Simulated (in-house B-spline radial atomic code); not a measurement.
Ionisation energies with and without relativity, with size and susceptibility from the Dirac run. Dirac energy differences include first-order Breit, QED and recoil terms. NIST's values go from ground level to ground level; the uncertainty of those that are theory runs from under 0.1 % in few-electron ions to several per cent in heavy many-electron ones. Computed with a radial B-spline atomic code at the basis-set limit: non-relativistic Hartree-Fock and Dirac-Hartree-Fock, averages of the configuration (point nuclei without relativity, finite nuclei with it).

For ions that NIST doesn't list, the configuration is carried over from the isoelectronic series.

```tsv
ion	configuration	configuration after	ionisation non-relativistic (eV)	ionisation Dirac Breit and QED (eV)	tabulated value (eV)	radius at density 0.001 (bohr)	diamagnetic susceptibility (10⁻⁶ cm³/mol)
Ti+	[Ar] 3d2 4s1	[Ar] 3d2	12.638	12.715	13.5755	4.219	-23.372
Cr+	[Ar] 3d5	[Ar] 3d4	13.580	13.471	16.48631	3.498	-17.14
Nd+	[Xe] 4f4 6s1	[Xe] 4f4	9.557	9.984	10.783	4.637	-49.407
Sm+	[Xe] 4f6 6s1	[Xe] 4f6	9.768	10.252	11.078	4.584	-47.434
Eu+	[Xe] 4f7 6s1	[Xe] 4f7	9.869	10.382	11.24	4.558	-46.501
Rn+	[Xe] 4f14 5d10 6s2 6p5	[Xe] 4f14 5d10 6s2 6p4	19.381	19.780	18.99	4.285	-51.631
Fr+	[Xe] 4f14 5d10 6s2 6p6	[Xe] 4f14 5d10 6s2 6p5	21.025	21.497	22.4	4.217	-51.99
Bk+	[Rn] 5f9 7s1	[Rn] 5f9	9.459	11.091	11.9	4.514	-56.6
Es+	[Rn] 5f11 7s1	[Rn] 5f11	9.609	11.383	12.2	4.45	-54.707
Rg+	[Rn] 5f14 6d9 7s1	[Rn] 5f14 6d7 7s2	-	-	-	4.053	-54.282
Fl+	[Rn] 5f14 6d10 7s2 7p1	[Rn] 5f14 6d10 7s2	12.159	12.978	-	4.28	-59.21
```

Time and hardware: 43 timed runs behind this took 0.05 to 3.8 s of wall time each (median 1.1 s), on one thread (processor not recorded).
